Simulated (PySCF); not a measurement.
# Magnetic susceptibility: `CC#C[C@@H](C)C(F)F`, C$_{6}$H$_{8}$F$_{2}$

Geometry (Å), atoms numbered from 1 in this order:
```xyz
16

C     3.1018   -0.0186   -0.2993
C     1.6616    0.0992   -0.2925
C     0.4682    0.2045   -0.3010
C    -0.9837    0.2910   -0.2926
C    -1.6211   -1.0826   -0.5188
C    -1.4475    0.8944    1.0378
F    -2.7769    1.1701    0.9982
F    -1.2744    0.0353    2.0695
H     3.4686   -0.1320    0.7200
H     3.5482    0.8715   -0.7411
H     3.3984   -0.8899   -0.8819
H    -1.3093    0.9858   -1.0771
H    -2.7054   -0.9956   -0.5139
H    -1.3168   -1.7683    0.2687
H    -1.3003   -1.4839   -1.4766
H    -0.9190    1.8280    1.2890
```

Method used: GIAO B3LYP/pcSseg-1 magnetisability, rotational g tensor and spin-rotation constants, non-relativistic, gas phase (PySCF 2.14.0). Geometry: GFN2-xTB.

Q: How diamagnetic is it, and how anisotropic?

A: Isotropic -1232 × 10⁻³⁰ J/T², or -74.2 × 10⁻⁶ cm³/mol; principal values -1355, -1185, -1155 × 10⁻³⁰ J/T², anisotropy 187 × 10⁻³⁰ J/T² (root of half the summed squared differences of the principal values). The susceptibility is in cgs units.

Q: Split it along the inertial axes a, b, c into diamagnetic and paramagnetic parts about the centre of mass, with the quadrupole moment.

A: 
```csv
axis,χ (10⁻⁶ cm³/mol),diamagnetic (10⁻⁶ cm³/mol),paramagnetic (10⁻⁶ cm³/mol),summed x² of all electrons (Å²),quadrupole Θ (D Å)
a,-80.3,-407.3,326.9,258.1,+1.75
b,-70.8,-1239.6,1168.8,61.9,+0.30
c,-71.4,-1357.6,1286.2,34.1,-2.05
```
Anisotropies 2χaa − χbb − χcc = -18.5 and 2χbb − χaa − χcc = +10.2 × 10⁻⁶ cm³/mol. Θ is traceless in Buckingham's convention.

Q: And the rotational g tensor?

A: 
```csv
axis,rotational constant (GHz),g,nuclear part,electronic part
a,3.8909,-0.0040,0.5936,-0.5976
b,1.0217,-0.0052,0.5558,-0.5610
c,0.9343,-0.0039,0.5606,-0.5645
```
Asymmetric top; isotopes 12C, 19F, 1H; no vibrational averaging.

The PySCF run behind this (16 atoms in its input) needed 28 s of wall time on one thread of Arm Neoverse V1, with a peak memory of 0.77 GiB. The host was shared with other jobs, which can slow a run.
